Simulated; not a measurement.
The numbers below are computed, except where a source is named.
U I, 92 electrons, occupied as [Rn] 5f3 7s2 7p1 (not the ground configuration). Code: a radial shooting solver on a logarithmic mesh with Libxc functionals. Model: Dirac Kohn-Sham, PBE, spin-unpolarised, spherical densities, finite nucleus; open shells fill j = l - 1/2 first; Fermi nuclear charge, rms radius 5.8571 fm.

X-ray form factor f0, the Fourier transform of the density (f0(0) = 92):

sin(theta)/lambda (1/angstrom)  f0 (electrons)
0.05                                    90.062
0.1                                     85.921
0.15                                    81.458
0.2                                     77.072
0.25                                    72.784
0.3                                     68.690
0.4                                     61.427
0.5                                     55.386
0.6                                     50.245
0.8                                     41.869
1                                       35.452
1.25                                    29.258
1.5                                     24.359
2                                       17.733

Cost: the run behind this took 0.21 s on one thread (processor not recorded).
